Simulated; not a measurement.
Calculated with an electronic-structure code (gas phase, PBE0-D4/def2-TZVP geometries, no zero-point term in ΔE). CCSD(T)/CBS adds triple-zeta CCSD(T) − MP2 to the extrapolated MP2 energy (def2 sets, frozen cores). Functionals use def2-TZVPP. B3LYP here is the variant with VWN-RPA as its local correlation; programs differ in this. def2 core potentials past Kr. For In outer-core shells are correlated without core-valence functions, which leaves a few kJ/mol of doubt a bond. Each species was taken in one conformer, which may not be the lowest.

`CC(C)[O][In]([Cl])[Cl]` + `C=CNC` → `C[NH][In]([Cl])[Cl]` + `C=COC(C)C`  (formal exchange of groups at the In–O bond)

`CC(C)[O][In]([Cl])[Cl]`:

Cartesian coordinates in Å:
```
C -1.102 0.175 1.086
C -0.324 0.853 -0.025
C -0.650 0.278 -1.389
O 1.070 0.828 0.229
In 2.100 -0.836 0.352
Cl 1.244 -2.969 0.105
Cl 4.350 -0.629 0.775
H -2.179 0.296 0.944
H -0.834 0.602 2.054
H -0.893 -0.901 1.103
H -0.580 1.921 -0.027
H -0.431 -0.796 -1.418
H -1.709 0.402 -1.627
H -0.063 0.777 -2.163
```

`C=CNC`:

Cartesian coordinates in Å:
```
C 1.567 0.151 1.226
C 0.635 -0.344 0.410
N -0.619 0.171 0.178
C -1.252 -0.063 -1.096
H 1.426 1.082 1.764
H 2.489 -0.389 1.388
H 0.818 -1.278 -0.118
H -0.760 1.098 0.549
H -0.784 0.478 -1.931
H -1.216 -1.131 -1.327
H -2.303 0.225 -1.044
```

`C[NH][In]([Cl])[Cl]`:

Z-matrix (Å, degrees):
```
C
N 1 1.449
H 1 1.097 2 113.4
H 1 1.096 2 110.7 3 -121.5
H 1 1.092 2 110.2 3 120.4
In 2 1.987 1 124.9 3 -96.4
H 2 1.008 1 113.8 3 59.1
Cl 6 2.307 2 122.3 1 170.0
Cl 6 2.311 2 119.3 1 -15.6
```

`C=COC(C)C`:

Z-matrix (Å, degrees):
```
C
C 1 1.511
C 1 1.516 2 112.5
O 1 1.427 2 106.3 3 -121.0
H 1 1.097 2 109.2 3 122.5
H 2 1.093 1 110.3 3 60.1
H 2 1.091 1 110.8 3 -179.8
H 2 1.092 1 110.3 3 -59.6
H 3 1.093 1 109.9 2 -55.6
H 3 1.092 1 110.2 2 63.7
H 3 1.090 1 111.5 2 -175.9
C 4 1.343 1 118.5 2 -157.6
C 12 1.331 4 129.3 1 0.4
H 12 1.086 4 109.8 1 179.9
H 13 1.081 12 118.3 4 178.6
H 13 1.081 12 124.1 4 -1.3
```

```
             level  ΔE (kJ/mol)  difference from CCSD(T)/CBS
            PBE-D4         35.1                          6.0
         r2SCAN-D4         34.4                          5.3
           PBE0-D4         31.0                          1.9
          B3LYP-D4         32.7                          3.6
           ωB97X-V         27.8                         -1.3
            r2SCAN         34.1                          5.0
     HF/def2-TZVPP         24.7                         -4.4
    MP2/def2-TZVPP         27.9                         -1.2
SCS-MP2/def2-TZVPP         26.9                         -2.2
   CCSD/def2-TZVPP         25.4                         -3.7
     HF/def2-QZVPP         25.2                         -3.9
    MP2/def2-QZVPP         29.4                          0.3
SCS-MP2/def2-QZVPP         28.4                         -0.7
      HF/CBS(def2)         25.3                         -3.8
     MP2/CBS(def2)         30.2                          1.1
    CCSD/CBS(def2)         27.7                         -1.4
       CCSD(T)/CBS         29.1                            0
```

Largest T1 diagnostic among the species: 0.014.

From PBE to PBE0 (25 % exact exchange), in def2-TZVPP and without D4, ΔE moves by −4.1 kJ/mol.

CCSD(T)/CBS has its own doubt, a few kJ/mol and more with outer-core shells, so smaller differences from it don't rank the levels.

Wall-clock times of runs on species here (9 to 16 atoms): PBE-D4/def2-TZVPP single point (4 runs), 2.5 to 3.8 s each on 2 to 4 threads, plus one NVIDIA H100 GPU for 2 of the runs; B3LYP-D4/def2-TZVPP single point (4 runs), 2.9 to 5.5 s each on 2 to 4 threads, plus one NVIDIA H100 GPU for 2 of the runs; r2SCAN-D4/def2-TZVPP single point (4 runs), 3.3 to 5.5 s each on 2 to 4 threads, plus one NVIDIA H100 GPU for 2 of the runs; MP2/def2-QZVPP single point (4 runs), 5 to 26 s each on 2 to 4 threads, plus one NVIDIA H100 GPU for 2 of the runs; PBE0-D4/def2-TZVP relaxation (4 runs), 9 to 43 s each on 2 to 4 threads, plus one NVIDIA H100 GPU for 2 of the runs; PBE0-D4/def2-TZVP vibrational analysis (3 runs), 2.2 to 2.5 min each on 2 to 4 threads, plus one NVIDIA H100 GPU for one of the runs. They ran on AMD EPYC 7R13 or Arm Neoverse V2 (where recorded). Some hosts and some GPUs were shared with other jobs. The program was a development build.
